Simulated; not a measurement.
Consider the hydrogenolysis of the In–O bond: `C[O][InH][CH2]F` + H₂ → `F[CH2][InH2]` + CH₃OH.

Gas-phase electronic energies from the program, PBE0-D4/def2-TZVP geometries. CBS: MP2 limit from def2 TZ/QZ plus the TZ coupled-cluster correction, frozen cores. This one scheme is used for every species. Functionals use def2-TZVPP. def2 core potentials past Kr. For In outer-core shells are correlated without core-valence functions, which leaves a few kJ/mol of doubt a bond. Each species was taken in one conformer, which may not be the lowest.

CCSD(T)/CBS gives +22.5 kJ/mol.

Problem. Another level gave +12.3 kJ/mol. Which?
A. HF/def2-TZVPP
B. r2SCANh-D4/def2-TZVPP
C. revPBE/def2-TZVPP
D. MP2/def2-TZVPP

Solution. C. revPBE 12.3, MP2/def2-TZVPP 24.1, HF/def2-TZVPP -12.5, r2SCANh-D4 16.5 kJ/mol.

Largest T1 diagnostic among the species: 0.016.

Leaving LDA and LC-ωPBE aside and taking each functional with its dispersion term where it has one, the values, not all of them listed here, spread over 22.0 kJ/mol, from HSE06-D4 to BLYP-D4. The D4 term adds +8.6 kJ/mol with B3LYP and +4.9 kJ/mol with PBE0; it sums over pairs of atoms, weighted by their polarisabilities, and B3LYP, whose exchange is more repulsive, gets the larger term.

CCSD(T)/CBS has its own doubt, a few kJ/mol and more with outer-core shells, so smaller differences from it don't rank the levels.

B3LYP here is the variant with VWN-RPA as its local correlation; programs differ in this.

Wall times of runs on species here (2 to 11 atoms): BLYP-D4/def2-TZVPP single point (4 runs), 0.1 to 3 s each; LC-wPBE/def2-TZVPP single point (2 runs), 2.3 to 2.6 s each; PBE0-D4/def2-TZVP relaxation (4 runs), 0.15 to 48 s each; PBE0-D4/def2-TZVP vibrational analysis (4 runs), 0.15 s to 2.3 min each. They ran on 2 to 4 threads of Intel Xeon Platinum 8581C or Intel Xeon at 2.7 GHz (where recorded). Some hosts were shared, so the times are rough. The program was a development build.
